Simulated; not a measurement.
Charge is removed step by step from the 5d (averaged over the sub-levels emptied) level of Rn+, starting from [Hg] 6p5. All-electron calculation, Dirac Kohn-Sham, PBE, spin-unpolarised, spherical densities, point nucleus; open shells are shared between the two j in proportion to 2j + 1. Program: a radial shooting solver on a logarithmic mesh with Libxc functionals.

[
 {"removed (e)": "0", "E - E(0) (eV)": "0.000", "eigenvalue (eV)": "-55.307", "E minus straight line (eV)": "0.000"},
 {"removed (e)": "0.1", "E - E(0) (eV)": "5.605", "eigenvalue (eV)": "-56.803", "E minus straight line (eV)": "-0.692"},
 {"removed (e)": "0.2", "E - E(0) (eV)": "11.361", "eigenvalue (eV)": "-58.313", "E minus straight line (eV)": "-1.234"},
 {"removed (e)": "0.3", "E - E(0) (eV)": "17.268", "eigenvalue (eV)": "-59.837", "E minus straight line (eV)": "-1.624"},
 {"removed (e)": "0.4", "E - E(0) (eV)": "23.329", "eigenvalue (eV)": "-61.373", "E minus straight line (eV)": "-1.861"},
 {"removed (e)": "0.5", "E - E(0) (eV)": "29.544", "eigenvalue (eV)": "-62.923", "E minus straight line (eV)": "-1.944"},
 {"removed (e)": "0.6", "E - E(0) (eV)": "35.914", "eigenvalue (eV)": "-64.485", "E minus straight line (eV)": "-1.871"},
 {"removed (e)": "0.7", "E - E(0) (eV)": "42.441", "eigenvalue (eV)": "-66.060", "E minus straight line (eV)": "-1.642"},
 {"removed (e)": "0.8", "E - E(0) (eV)": "49.126", "eigenvalue (eV)": "-67.646", "E minus straight line (eV)": "-1.254"},
 {"removed (e)": "0.9", "E - E(0) (eV)": "55.971", "eigenvalue (eV)": "-69.245", "E minus straight line (eV)": "-0.707"},
 {"removed (e)": "1", "E - E(0) (eV)": "62.976", "eigenvalue (eV)": "-70.854", "E minus straight line (eV)": "0.000"}
]

Removing the whole electron costs 62.976 eV by Delta-SCF, against 55.307 eV from minus the eigenvalue at the starting occupation. Slater's transition state (half an electron removed) gives 62.923 eV. Integrating minus the eigenvalue over the occupation (Janak's theorem) gives 62.976 eV. The mean slope of the eigenvalue, de/dn, is 15.5 eV per electron.

Run times: 11 timed runs behind this took 0.1 s of wall time each, on one thread (processor not recorded).
